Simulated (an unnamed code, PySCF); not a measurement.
C₄F₆, SMILES FC(F)(F)C#CC(F)(F)F.

Geometry: PBE-D3(BJ)/def2-SVP.

Vertical ionisation energy (IE) and electron affinity (EA) in eV. Rows of orbital energies are one-electron estimates. Where ΔSCF, EOM or ADC give a negative EA the extra electron is unbound and the value depends on the basis.

| level | IE | EA |
|---|---|---|
| −ε(HOMO), −ε(LUMO), PBE0/def2-SVP (PySCF) | (withheld) | (withheld) |
| ΔSCF, PBE0/def2-SVPD (unnamed code), final states of multiplicity 2 and 2 | 12.47 | -0.50 |

Problem. Some entries are withheld; supply them. (Estimate from the structure and the level; the computed values follow.)

Solution. 
- −ε(HOMO), −ε(LUMO), PBE0/def2-SVP (PySCF), IE: 9.94
- −ε(HOMO), −ε(LUMO), PBE0/def2-SVP (PySCF), EA: 1.34

Problem. What vertical singlet–triplet gap does ΔSCF give with PBE0/def2-SVPD (unnamed code)? (Estimate from the structure and the level; the computed values follow.)

Solution. 5.07 eV (triplet above singlet where positive).
